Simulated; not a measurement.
`C[SiH](N)[CH2][AlH2]`. The species carries charge 0 and has multiplicity 1.

Cartesian coordinates in Å:
```
C -0.472 1.273 1.209
Si -0.101 0.809 -0.566
N 1.591 0.986 -0.842
C -0.746 -0.924 -0.865
Al -0.132 -2.165 0.497
H -0.218 2.317 1.405
H 0.114 0.665 1.908
H -1.529 1.126 1.448
H -0.750 1.775 -1.498
H 2.258 0.428 -0.333
H 1.924 1.176 -1.773
H -0.382 -1.239 -1.852
H -1.841 -0.915 -0.896
H 1.431 -2.406 0.690
H -1.147 -2.907 1.469
```

(1) List the harmonic frequencies (cm⁻¹, unscaled) at PBE0-D4/def2-TZVP. (Best estimate.)

(2) Is this a minimum?

(3) Give the ideal-gas thermochemistry at 298.15 K and 1 bar (rigid rotor, harmonic oscillator; point group C1, symmetry number 1).

(4) And at 400, 500, 600, 800 and 1000 K?

Answers

(1) The program gave: 35, 71, 94, 126, 171, 214, 265, 300, 370, 410, 540, 596, 632, 658, 682, 735, 754, 793, 811, 869, 872, 897, 950, 969, 1276, 1369, 1443, 1454, 1585, 1898, 1913, 2191, 3029, 3039, 3102, 3106, 3138, 3601, 3694.

(2) Yes, all 39 modes are real.

(3) Zero-point energy 291.0 kJ/mol; H(298) − E = 319.7 kJ/mol; entropy 405.7 J/(mol·K), of which translation 166.7, rotation 115.6, vibration 123.4; G(298) − E = 198.8 kJ/mol. Modes under 100 cm⁻¹ are hindered rotations or soft bends, so the harmonic entropy is rough.

(4) 
```csv
T (K),H − E (kJ/mol),S (J/mol/K),G − E (kJ/mol)
400,336.9,455.1,154.9
500,356.5,498.7,107.2
600,378.2,538.2,55.3
800,426.4,607.3,-59.5
1000,479.5,666.5,-187.0
```

Wall-clock times of runs on this molecule (15 atoms): PBE0-D4/def2-TZVP relaxation, 83 s; PBE0-D4/def2-TZVP vibrational analysis, 5 min. They ran on 4 threads of Arm Neoverse V2. The hosts were shared, and the program was a development build.
